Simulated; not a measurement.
Reactions of CH5ClO2Si2 (`[SiH3]O[Si]1(Cl)CO1`).

Computed with an electronic-structure code on PBE0-D4/def2-TZVP structures; ΔE is electronic, products minus reactants. CCSD(T)/CBS is the MP2 limit (def2-TZVPP, def2-QZVPP) plus CCSD(T) − MP2 in def2-TZVPP, frozen cores. Functionals use def2-TZVPP. B3LYP here is the variant with VWN-RPA as its local correlation; programs differ in this. Elements past krypton have def2 core potentials. For Br, Ga, Ge, I, Se outer-core shells are correlated without core-valence functions, which leaves a few kJ/mol of doubt a bond. Scalar relativity is left out up to krypton. Each species was taken in one conformer, which may not be the lowest. Close contacts that the SMILES don't draw, and that count in the energies: S···Si 2.68 Å in `C[SiH]1CSS1`; S···Si 2.66 Å in `[SiH3][SiH]1CSS1`.

| reaction | B3LYP-D4 (kcal/mol) |
| --- | --- |
| `[SiH3]O[Si]1(Cl)CO1` + `[OH][Ga]([OH])[OH]` → `[OH][Ga]([OH])[O][SiH3]` + `O[Si]1(Cl)CO1` | 1.2 |
| `[SiH3]O[Si]1(Cl)CO1` + `[OH][Ga]([Br])[Br]` → `[SiH3][O][Ga]([Br])[Br]` + `O[Si]1(Cl)CO1` | 1.4 |
| `[SiH3]O[Si]1(Cl)CO1` + `[F][Ga]([Cl])[Cl]` → `F[Si]1(Cl)CO1` + `[SiH3][O][Ga]([Cl])[Cl]` | -0.8 |
| `[SiH3]O[Si]1(Cl)CO1` + `C[SiH]1CSS1` → `[SiH3][SiH]1CSS1` + `CO[Si]1(Cl)CO1` | 47.5 |
| `[SiH3]O[Si]1(Cl)CO1` + `CC[Se]C` → `CC[Se][SiH3]` + `CO[Si]1(Cl)CO1` | 22.5 |
| `[SiH3]O[Si]1(Cl)CO1` + HI → `[SiH3]I` + `O[Si]1(Cl)CO1` | 6.0 |
| `[SiH3]O[Si]1(Cl)CO1` + `[GeH3][SeH]` → `[SiH3][Se][GeH3]` + `O[Si]1(Cl)CO1` | 9.9 |
| `[SiH3]O[Si]1(Cl)CO1` + `N[SiH](N)Cl` → `N[SiH](Cl)N[SiH3]` + `O[Si]1(Cl)CO1` | 12.3 |
| `[SiH3]O[Si]1(Cl)CO1` + `[SiH3][GaH2]` → `[SiH3][SiH2][GaH2]` + `O[Si]1(Cl)CO1` | 22.1 |

Task: Give the CCSD(T)/CBS values in the same order. (Best estimate.)

Result: the program gave: 0.9, 1.0, -2.1, 49.5, 23.4, 4.2, 8.2, 11.7, 21.6 kcal/mol.

Largest T1 diagnostic: 0.014, for `[OH][Ga]([OH])[OH]`.

Wall-clock times of runs on species here (2 to 12 atoms): PBE0-D4/def2-TZVPP single point (22 runs), 0.35 to 12 s each on 2 to 4 threads; CCSD(T)/def2-TZVPP single point (22 runs), 0.8 s to 6.2 min each on 2 to 4 threads, plus one NVIDIA H100 GPU for 4 of the runs. They ran on various AMD EPYC, Arm Neoverse and Intel Xeon processors (where recorded). Some hosts and some GPUs were shared, so the times are rough. The program was a development build.
